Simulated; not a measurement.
Reaction (ligand exchange at the Al–O bond): `[CH3][AlH][O]CS` + `FCS` → `[CH3][AlH][S]CF` + `OCS`

Isolated molecules relaxed with PBE0-D4/def2-TZVP; ΔE leaves out vibrations. CCSD(T)/CBS is the MP2 limit (def2-TZVPP, def2-QZVPP) plus CCSD(T) − MP2 in def2-TZVPP, frozen cores. DFT in def2-TZVPP. Each species was taken in one conformer, which may not be the lowest. Close contacts that the SMILES don't draw, and that count in the energies: S···Al 2.56 Å in `[CH3][AlH][O]CS`.

```tsv
level	ΔE (kJ/mol)
ωB97X-V	51.8
HF/CBS(def2)	41.6
```

Task: What does CCSD(T)/CBS give? (An estimate is asked.)

Result: the program gave: +49.1 kJ/mol. The listed levels differ from it by 2.7, -7.5 kJ/mol.

Largest T1 diagnostic among the species: 0.012.

The D4 term adds +5.0 kJ/mol with B3LYP and +2.7 kJ/mol with PBE0; it sums over pairs of atoms, weighted by their polarisabilities, and B3LYP, whose exchange is more repulsive, gets the larger term. In def2-TZVPP, CCSD(T) changes the Hartree–Fock value by +12.2 kJ/mol (the triples alone add +2.5 kJ/mol) and MP2 changes it by +12.4 kJ/mol.

B3LYP here is the variant with VWN-RPA as its local correlation; programs differ in this.

CCSD(T)/CBS has its own doubt, a few kJ/mol and more with outer-core shells, so smaller differences from it don't rank the levels.

Wall-clock times of runs on species here (6 to 12 atoms): PBE0-D4/def2-TZVPP single point (4 runs), 1.2 to 7.5 s each; MP2/def2-QZVPP single point (4 runs), 7 to 45 s each; PBE0-D4/def2-TZVP relaxation (4 runs), 11 s to 3.6 min each; CCSD(T)/def2-TZVPP single point (4 runs), 12 s to 5.4 min each. They ran on 2 to 4 threads of various Arm Neoverse and Intel Xeon processors. The hosts were shared, and the program was a development build.
